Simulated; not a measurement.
A further run on ScMe3 (C3H9Sc).

```yaml
crystal:
  periodic: [false, false, false]
  atoms:
    - {symbol: Sc, position_ang: [-0.000691, 0.001986, -0.001066]}
    - {symbol: C, position_ang: [2.179664, -0.013637, -0.014123]}
    - {symbol: H, position_ang: [2.602274, -1.034556, -0.068508]}
    - {symbol: H, position_ang: [2.596031, 0.459660, 0.896495]}
    - {symbol: H, position_ang: [2.593556, 0.556319, -0.868313]}
    - {symbol: C, position_ang: [-1.081107, 1.896199, -0.006559]}
    - {symbol: H, position_ang: [-1.680597, 2.024647, 0.915842]}
    - {symbol: H, position_ang: [-1.799850, 1.960086, -0.846333]}
    - {symbol: H, position_ang: [-0.413554, 2.775037, -0.081562]}
    - {symbol: C, position_ang: [-1.099176, -1.881309, 0.014289]}
    - {symbol: H, position_ang: [-2.196086, -1.744521, -0.024876]}
    - {symbol: H, position_ang: [-0.879599, -2.471999, 0.925083]}
    - {symbol: H, position_ang: [-0.820864, -2.527921, -0.840378]}
basis:
  gaussian: {orbitals: def2-mTZVP}
hamiltonian: {xc: {name: r2SCAN0}}
accuracy: high
scf: {omitted_lower_state_checks: [starts]}
output: {forces: true}
```

```sh
$ dft run in.yaml --threads 4 --pin off --events-out ev --progress --plain --max-ram 3916MiB
```

It prints (some lines left out):

```
Functional definition: r2SCAN0
2679 factors; integrals over basis functions are off by at most 8.2e-9 eV
mean field evaluation 1: about -23936.1196 eV, gradient 8.8e1 eV
mean field evaluation 2: about -23901.2395 eV, gradient 1.6e2 eV
mean field evaluation 4: about -23953.7490 eV, gradient 6.0e0 eV
mean field evaluation 8: about -23953.9799 eV, gradient 6.8e-2 eV
mean field evaluation 16: about -23953.9800 eV, gradient 3.0e-5 eV
mean field -23953.97997060 eV, -880.2925273289 hartree, gradient 4.3e-8 eV, S^2 0.000000; 0 other end points of the search recorded, 0 dependent functions left out
reference -23953.97997151 eV, -880.2925273622 hartree; 24, 24 occupied and 93, 93 virtual orbitals, 2679 factors
Total energy: -23953.97997151 eV, -880.2925273622 hartree
Atom 0 at    -0.000691     0.001986    -0.001066 Å, force    -0.000213    -0.000210     0.001550 eV/Å
Atom 1 at     2.179664    -0.013637    -0.014123 Å, force     0.330433    -0.004748    -0.001380 eV/Å
Atom 2 at     2.602274    -1.034556    -0.068508 Å, force    -0.084160     0.404105     0.020305 eV/Å
Atom 3 at     2.596031     0.459660     0.896495 Å, force    -0.068458    -0.177895    -0.341609 eV/Å
Atom 4 at     2.593556     0.556319    -0.868313 Å, force    -0.069528    -0.216967     0.321544 eV/Å
Atom 5 at    -1.081107     1.896199    -0.006559 Å, force    -0.161682     0.286863    -0.000316 eV/Å
Atom 6 at    -1.680597     2.024647     0.915842 Å, force     0.181110     0.027898    -0.345625 eV/Å
Atom 7 at    -1.799850     1.960086    -0.846333 Å, force     0.229735     0.051758     0.316698 eV/Å
Atom 8 at    -0.413554     2.775037    -0.081562 Å, force    -0.304642    -0.275237     0.028639 eV/Å
Atom 9 at    -1.099176    -1.881309     0.014289 Å, force    -0.166899    -0.285840     0.002722 eV/Å
Atom 10 at    -2.196086    -1.744521    -0.024876 Å, force     0.391211    -0.125106     0.015431 eV/Å
Atom 11 at    -0.879599    -2.471999     0.925083 Å, force    -0.126800     0.145814    -0.340893 eV/Å
Atom 12 at    -0.820864    -2.527921    -0.840378 Å, force    -0.150106     0.169565     0.322934 eV/Å
Dipole moment:    -0.000065     0.000443     0.005620 e Å
Checks for a lower state left out: starts
```

Run time 28 s (4 threads of Intel Xeon on a shared host), peak host memory 0.64 GiB.
